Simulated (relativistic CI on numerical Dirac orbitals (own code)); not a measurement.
# Mt LX: sensitivity of the levels to the model

Base calculation: Dirac-Coulomb-Breit CI, KLI orbitals optimised for each configuration, model QED (radiative potential, 1s self-energy scaled to tabulated hydrogen-like ionisation energies), unscaled Slater integrals.

CI space (outside the closed core [Ar] 3d10): 4s2 4p6 4d10 4f4, 4s2 4p6 4d9 4f5, 4s2 4p6 4d10 4f3 5s, 4s2 4p5 4d10 4f5, 4s2 4p6 4d10 4f3 5p, 4s2 4p6 4d10 4f2 5s2, 4s 4p6 4d10 4f5, 4s2 4p6 4d9 4f4 5s, 4s2 4p6 4d10 4f2 5s 5p, 4s2 4p6 4d10 4f3 5d, 4s2 4p6 4d9 4f3 5s2, 4s2 4p6 4d10 4f2 5s 5d, 4s2 4p6 4d10 4f2 5p2, 4s2 4p6 4d10 4f3 5f, 4s2 4p6 4d10 4f3 5g, 4s2 4p6 4d10 4f2 5p 5d, 4p6 4d10 4f6, 4s2 4p6 4d10 4f3 6s, 4s2 4p5 4d10 4f3 5s2, 4s2 4p6 4d10 4f3 6d. Levels of other configurations are missing.

Variants: (1) valence Slater integrals scaled by 0.9; (2) only the first 3 configurations. Shifts of the energy above 4s2 4p6 4d10 4f4 3H_4, in cm⁻¹, for the lowest level and the first level of each name with at least 55 % of one term (blank where a level changes its place among those of its configuration and J or its character, or is not in the variant):

```tsv
Level	Base	Δ(1)	Δ(2)
4s2 4p6 4d10 4f4 3H_4	0	0	0
4s2 4p6 4d10 4f4 3P_0	193468	-18367	+3011
4s2 4p6 4d10 4f4 5I_5	264246	+3941	-542
4s2 4p6 4d10 4f4 5F_1	313736	-870	+523
4s2 4p6 4d10 4f4 5D_1	446328	-13217	+2863
4s2 4p6 4d10 4f4 5I_6	560205	+3991	-661
4s2 4p6 4d10 4f4 5F_2	622713	-1517	+490
4s2 4p6 4d10 4f4 3P_1	638546	-2839	+1189
4s2 4p6 4d10 4f4 3M_9	640307	-4856	-779
4s2 4p6 4d10 4f4 3L_8	646524	-4869	-443
4s2 4p6 4d10 4f4 1N_10	695543	-10320	-113
4s2 4p6 4d10 4f4 5D_0	762522	-14314	+4173
```

At this charge energies of transitions that change n are usually good to better than 1 %, and those within a shell (Δn = 0) to a few per cent.

Ionisation energy from the two ground configurations alone: base 3693.23 eV.

LS names give the leading component of a level, which can be under half, so a name can repeat, a term be missing and a line seem to break the LS rules.

Run times: 3 timed runs behind this took 2.8 to 14 s of wall time each, on one thread (processor not recorded).
